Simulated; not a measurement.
Input (revPBE/def2-TZVPD):

Input:
```yaml
crystal:
  periodic: [false, false, false]
  atoms:
    - {symbol: In, position_ang: [-0.09747901, -0.23825886, -0.32622160]}
    - {symbol: F, position_ang: [-1.69854725, -0.63290548, 0.74879106]}
    - {symbol: F, position_ang: [0.63952364, 1.73916664, 0.09023499]}
    - {symbol: F, position_ang: [1.58974269, 0.19092599, 0.93706931]}
basis:
  gaussian:
    orbitals: def2-TZVPD
hamiltonian:
  xc: {name: revPBE}
magnetization: {spin_polarized: true, initial_magnetization: 2}
output: {forces: true}
```

Output:

```
WARN dft: RAYON_NUM_THREADS=1 ignored (pool sized by the plan → 1); use --threads N
Functional definition: revPBE
integrals: 0.09 GiB planned
1022 factors; their error is unknown
mean field: 0.76 GiB planned
mean field evaluation 1: about -13320.4812 eV, gradient 4.1e1 eV
mean field evaluation 2: about -13180.3793 eV, gradient 1.7e2 eV
mean field evaluation 4: about -13325.4509 eV, gradient 1.1e1 eV
mean field evaluation 8: about -13325.7731 eV, gradient 5.0e-2 eV
mean field evaluation 16: about -13325.7719 eV, gradient 3.0e-4 eV
mean field evaluation 32: about -13323.7228 eV, gradient 1.4e-3 eV
mean field -13325.77192195 eV, -489.7130855989 hartree, gradient 3.1e-5 eV, S^2 2.004523; 4 other end points of the search recorded, 0 dependent functions left out
the calculation of the forces begins
reference -13325.77199362 eV, -489.7130882328 hartree; 25, 23 occupied and 151, 153 virtual orbitals, 1022 factors
Total energy: -13325.77199362 eV, -489.7130882328 hartree
Atom 0 at    -0.097479    -0.238259    -0.326222 Å, force     0.067640    -0.199845    -0.441268 eV/Å
Atom 1 at    -1.698547    -0.632905     0.748791 Å, force    -0.384256    -0.103227     0.242441 eV/Å
Atom 2 at     0.639524     1.739167     0.090235 Å, force    -0.037880     0.471195    -0.075429 eV/Å
Atom 3 at     1.589743     0.190926     0.937069 Å, force     0.354496    -0.168124     0.274256 eV/Å
Dipole moment:     0.112410    -0.262399    -0.605870 e Å
```
